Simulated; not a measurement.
The numbers below are computed, except where a source is named.
All-electron atom: the molybdenum ion Mo+ in [Ar] 3d10 4s2 4p5.5 4d5 5p0.5 (fractional occupations, a model configuration). Code: a radial shooting solver on a logarithmic mesh with Libxc functionals. Model: Dirac Kohn-Sham, LDA (Slater exchange, Perdew-Wang correlation), spin-unpolarised, spherical densities, finite nucleus; open shells fill j = l - 1/2 first; Fermi nuclear charge, rms radius 4.4091 fm.

Normalised radial functions P(r) = r R(r) (large component), r in bohr:

```
   r/bohr * 4p3/2 (the largest magnitude, 0.978, reaches the edge; | marks zero)
 0.003344                             *
 0.004496                             *
 0.006045                             *
 0.008127                             |*
  0.01093                             |*
  0.01469                             |*
  0.01959                             | *
  0.02634                             |   *
  0.03542                             |    *
  0.04762                             |      *
  0.06402                             |        *
  0.08607                             |        *
   0.1157                             |      *
   0.1556                             |*
   0.2092                      *      |
    0.279               *             |
   0.3751                *            |
   0.5043                           * |
    0.678                             |             *
   0.9116                             |                         *
    1.226                             |                          *
    1.648                             |                  *
    2.215                             |        *
    2.979                             |  *
    3.973                             |*
    5.341                             *
    7.181                             *
    9.655                             *
    12.98                             *
```

4p3/2: eigenvalue -47.382 eV, 2 radial nodes at r = 0.162, 0.528 bohr, <r> = 1.24 bohr, 90 % of the charge inside 1.84 bohr.

Time and hardware: the run behind this took 0.19 s of wall time on one thread (processor not recorded).
